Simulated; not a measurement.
Two members of one family (Series AuX(NCMe)), computed with an electronic-structure code in the gas phase; def2 core potentials for Au, no spin–orbit coupling. A negative affinity means that the extra electron isn't bound at that geometry and level; within about 0.2 eV of zero the sign isn't settled. Binding counts from free atoms in the multiplicity of their measured ground term, without zero-point energy. Names give formal oxidation states. A dash marks a value that wasn't run or was left out as unsound. The structures are stationary points that may keep the symmetry of their start. Remarks come from the PBE and PBE0 runs and from stability tests at other levels; not every state was tested. A HOMO above zero means that the electron is unbound at that level and held by the basis, or that self-interaction error raises the level; the energy of removing that electron tells which. HOMO above LUMO (over both spins in singlets and doublets, within one spin in higher multiplets; at PBE or PBE0), or a gap under 0.15 eV within one spin, warns that the state may not be the lowest or that an electron is smeared out.

First: Au(NCMe)F (singlet, charge 0, PBE0-D4/def2-SVP geometry).

```xyz
8

Au   -0.785    1.394    2.294
N    -0.246    0.431    0.705
C     0.080   -0.145   -0.241
C     0.488   -0.866   -1.426
H     0.903   -1.846   -1.146
H     1.255   -0.295   -1.969
H    -0.377   -1.022   -2.087
F    -1.318    2.348    3.869
```

```csv
level,HOMO (eV),LUMO (eV),gap (eV),vertical IE (eV),vertical EA (eV),vertical triplet (eV),binding per atom (eV)
PBE-D4/def2-TZVP,-6.12,-1.78,4.34,9.57,–,5.08,4.14
PBE-D4/def2-TZVPD,-6.18,-1.82,4.36,–,-0.25,–,4.15
r2SCAN-D4/def2-TZVP,-6.35,-1.57,4.78,9.62,–,5.14,4.00
r2SCAN-D4/def2-TZVPD,-6.39,-1.59,4.80,–,-0.35,–,4.00
PBE0-D4/def2-SVP,-7.34,-0.77,6.57,–,–,–,3.99
```

Metal–donor distances: 1 × N 1.94 Å, 1 × F 1.92 Å. Remarks: gap within one spin near zero at PBE or PBE0 (+1 doublet), HOMO above zero (-1 doublet).

Second: Au(NCMe)(OH) (singlet, charge 0, PBE0-D4/def2-SVP geometry).

Cartesian coordinates in Å:
```
Au 1.909 0.200 1.169
N 0.280 0.053 0.087
C -0.682 -0.042 -0.542
C -1.888 -0.161 -1.333
H -1.652 -0.020 -2.397
H -2.618 0.603 -1.025
H -2.333 -1.158 -1.195
O 3.572 0.372 2.155
H 3.411 0.153 3.081
```

Q: Estimate the same table for the second.

A: 
```
               level  HOMO (eV)  LUMO (eV)  gap (eV)  vertical IE (eV)  vertical EA (eV)  vertical triplet (eV)  binding per atom (eV)
    PBE-D4/def2-TZVP      -4.98      -1.59      3.39              8.35                 –                   4.47                   4.10
   PBE-D4/def2-TZVPD      -5.06      -1.63      3.43                 –             -0.34                      –                   4.10
 r2SCAN-D4/def2-TZVP      -5.16      -1.36      3.80              8.30                 –                   4.54                   3.96
r2SCAN-D4/def2-TZVPD      -5.24      -1.40      3.84                 –             -0.45                      –                   3.96
    PBE0-D4/def2-SVP      -6.07      -0.58      5.49                 –                 –                      –                   3.94
```

Metal–donor distances: 1 × N 1.96 Å, 1 × O 1.94 Å. Remarks: HOMO above zero (-1 doublet), gap within one spin near zero at PBE or PBE0 (triplet).

Wall times with 8 to 9 atoms in the input: PBE0-D4/def2-SVP single point (2 runs), 1.1 to 1.9 s each; PBE0-D4/def2-TZVP single point (2 runs), 2 to 5.5 s each; PBE-D4/def2-TZVP single point (6 runs), 1.5 to 31 s each; PBE-D4/def2-TZVPD single point (4 runs), 2.3 to 40 s each; PBE0-D4/def2-SVP relaxation (2 runs), 8 to 19 s each; r2SCAN-D4/def2-TZVP single point (6 runs), 3.5 to 50 s each; r2SCAN-D4/def2-TZVPD single point (4 runs), 4.4 to 61 s each. They ran on 2 to 4 threads of Arm Neoverse V1 or Arm Neoverse V2. Launch command of the longest: `dft run in.yaml --threads 2 --pin off --events-out ev --progress --plain --max-ram 4352MiB`. The times give a sense of scale, and aren't a controlled comparison. The hosts were shared, and the program was a development build.
